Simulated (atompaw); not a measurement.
# Scattering properties, PAW (atompaw) potential for Ru

atompaw 4.2.0.5 input, output lines left out:

```
Ru 44
GGA-PBE scalarrelativistic loggrid 1500 logderivrange -8 5 326
5 5 4 0 0 0
5 0 1
5 1 0
4 2 7
0 0 0
c
c
c
v
v
c
c
v
v
c
v
2
2.05 1.95 1.80 1.80
n
n
y
0.25
n
custom polynom gramschmidtortho sinc
3 0.5 troulliermartins
1.40
2.05
1.55
2.05
1.95
2.05
```

The phase is arctan(r·u′/u) with u = r·R(r), unwrapped; energies in Ry, scanned from -8 to 5 Ry. A pole is an energy at which the radial function vanishes at the test radius. The pseudo phase is shifted by a multiple of π to meet the all-electron one at the reference energy, and phase errors are pseudo minus all-electron; the curves can meet again beyond the range given. Levels narrower than the energy grid can be missing from the lists of poles.

Q: For each channel, where are the poles, and over which energies does the pseudopotential scatter like the atom?

A:

| channel | radius (bohr) | reference energy (Ry) | poles, all-electron | poles, pseudo | unbroken range about the reference energy with phases within 0.05 rad | phase error 1 Ry above the reference energy (rad) |
| --- | --- | --- | --- | --- | --- | --- |
| s | 2.05 | -0.31 | -5.43 | -5.43, 4.99 | below 4.7 | -0.006 |
| p | 2.05 | -0.07 | -3.06 | -3.06 | below 2.0 | -0.002 |
| d | 2.05 | -0.38 | 0.69 | 0.69 | below 3.0 | -0.000 |

Phases in the d channel:

```tsv
E (Ry)	all-electron	pseudo
-8.00	1.395	1.393
-7.76	1.393	1.390
-7.52	1.390	1.387
-7.28	1.387	1.384
-7.04	1.383	1.381
-6.80	1.380	1.377
-6.56	1.376	1.373
-6.32	1.372	1.369
-6.08	1.367	1.365
-5.84	1.363	1.360
-5.60	1.358	1.355
-5.36	1.353	1.350
-5.12	1.347	1.344
-4.88	1.341	1.338
-4.64	1.334	1.331
-4.40	1.326	1.324
-4.16	1.318	1.315
-3.92	1.308	1.306
-3.68	1.298	1.296
-3.44	1.286	1.284
-3.20	1.272	1.270
-2.96	1.255	1.253
-2.72	1.236	1.234
-2.48	1.212	1.210
-2.24	1.181	1.180
-2.00	1.142	1.140
-1.76	1.088	1.086
-1.52	1.009	1.008
-1.28	0.883	0.882
-1.04	0.658	0.657
-0.80	0.217	0.216
-0.56	-0.465	-0.465
-0.32	-0.986	-0.986
-0.08	-1.256	-1.256
0.16	-1.404	-1.404
0.40	-1.496	-1.496
0.64	-1.560	-1.560
0.88	-1.608	-1.608
1.12	-1.647	-1.648
1.36	-1.681	-1.682
1.60	-1.711	-1.714
1.84	-1.740	-1.744
2.08	-1.768	-1.776
2.32	-1.798	-1.810
2.56	-1.829	-1.849
2.80	-1.863	-1.896
3.04	-1.901	-1.958
3.28	-1.947	-2.044
3.52	-2.001	-2.178
3.76	-2.070	-2.413
4.00	-2.158	-2.862
4.24	-2.277	-3.533
4.48	-2.441	-4.042
4.72	-2.669	-4.310
4.96	-2.972	-4.458
```

The atompaw run behind this took 5.1 s (wall time) on one thread (processor not recorded).
